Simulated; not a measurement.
Results of a calculation; reference values are marked as such.
Neutral flerovium inside a hard spherical wall (all orbitals vanish at R), configuration held at [Rn] 5f14 6d10 7s2 7p2 and not refilled when levels cross. Code: a radial shooting solver on a logarithmic mesh with Libxc functionals. Model: scalar-relativistic Kohn-Sham, LDA (Slater exchange, VWN5 correlation), spin-polarised, spherical densities, finite nucleus; open shells are filled with parallel spins first (spin-orbit coupling, left out, can overturn this in heavy ions); Fermi nuclear charge, rms radius 6.1 fm (estimated from 0.836 A^(1/3) + 0.57 fm). Eigenvalues in eV for spin up, with the zero of energy where the potential of the charges vanishes at infinity; a dash marks a level that is unbound or too diffuse for the functional's potential to be trusted. A positive occupied level is held by the wall or, in an anion where self-interaction has pushed it up, behind a barrier. The pressure on the wall is -dE/dV.

| R (bohr) | E (hartree) | kinetic (hartree) | e(6p) | e(6d) | e(7s) | e(7p) | e(7d, empty) | e(6f, empty) | pressure (GPa) |
|---|---|---|---|---|---|---|---|---|---|
| free | -49207.5447 | 66161.208 | -77.736 | -17.340 | -15.907 | -3.789 | - | - | 0 |
| 20 | -49207.5447 | 66161.208 | -77.736 | -17.340 | -15.907 | -3.789 | 0.562 | 1.404 | < 0.0001 |
| 3.5 | -49206.1293 | 66168.169 | -66.359 | -6.865 | -5.059 | 14.639 | 40.227 | 31.486 | 432 |
| 3 | -49204.2289 | 66176.861 | -58.414 | 0.891 | 4.905 | 30.993 | 66.349 | 45.105 | 1560 |
| 2.5 | -49198.8155 | 66199.963 | -43.245 | 17.427 | 29.007 | 68.386 | 119.45 | 71.792 | 6760 |
| 2 | -49180.7288 | 66271.408 | -10.159 | 58.502 | 97.058 | 164.90 | 241.90 | 133.12 | 38200 |
| 1.5 | -49103.5323 | 66550.442 | 92.075 | 192.25 | 331.53 | 461.66 | 584.90 | 310.83 | 328000 |

Cost: 7 timed runs behind this took 0.35 to 0.42 s of wall time each (median 0.36 s), on one thread (processor not recorded).
